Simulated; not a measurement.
The same ligand exchange along the group B, Al, Ga, In.

Computed with an electronic-structure code on PBE0-D4/def2-TZVP structures; ΔE is electronic, products minus reactants. CBS: MP2 limit from def2 TZ/QZ plus the TZ coupled-cluster correction, frozen cores. This one scheme is used for every species. DFT in def2-TZVPP. Elements past krypton have def2 core potentials. For Ga, In outer-core shells are correlated without core-valence functions, which leaves a few kJ/mol of doubt a bond. Scalar relativity is left out up to krypton. Each species was taken in one conformer, which may not be the lowest.

```json
{"reaction": "`[SiH3]OB(Cl)Cl` + `CN[SiH2]F` → `CN([SiH3])[SiH2]F` + `OB(Cl)Cl`", "PBE-D4 (kJ/mol)": "31", "HF/CBS(def2) (kJ/mol)": "55", "ωB97M-V (kJ/mol)": "37", "MP2/CBS(def2) (kJ/mol)": "37"}
{"reaction": "`[SiH3][O][Al]([Cl])[Cl]` + `CN[SiH2]F` → `CN([SiH3])[SiH2]F` + `[OH][Al]([Cl])[Cl]`", "PBE-D4 (kJ/mol)": "49", "HF/CBS(def2) (kJ/mol)": "83", "ωB97M-V (kJ/mol)": "56", "MP2/CBS(def2) (kJ/mol)": "55"}
{"reaction": "`[SiH3][O][Ga]([Cl])[Cl]` + `CN[SiH2]F` → `CN([SiH3])[SiH2]F` + `[OH][Ga]([Cl])[Cl]`", "PBE-D4 (kJ/mol)": "39", "HF/CBS(def2) (kJ/mol)": "70", "ωB97M-V (kJ/mol)": "46", "MP2/CBS(def2) (kJ/mol)": "45"}
{"reaction": "`[SiH3][O][In]([Cl])[Cl]` + `CN[SiH2]F` → `CN([SiH3])[SiH2]F` + `[OH][In]([Cl])[Cl]`", "PBE-D4 (kJ/mol)": "38", "HF/CBS(def2) (kJ/mol)": "72", "ωB97M-V (kJ/mol)": "47", "MP2/CBS(def2) (kJ/mol)": "48"}
```

Task: Give the CCSD(T)/CBS values in the same order. (An estimate is asked.)

Result: the program gave: 38, 56, 47, 49 kJ/mol.

Largest T1 diagnostic: 0.014, for `[OH][In]([Cl])[Cl]`.

Wall times of runs on species here (5 to 13 atoms): PBE-D4/def2-TZVPP single point (10 runs), 1.6 to 4.5 s each on 2 to 4 threads; PBE0-D4/def2-TZVP vibrational analysis (9 runs), 37 s to 3.2 min each on 2 to 4 threads, plus one NVIDIA H100 GPU for one of the runs. They ran on various AMD EPYC, Arm Neoverse and Intel Xeon processors (where recorded). Some hosts and some GPUs were shared, and the program was a development build.
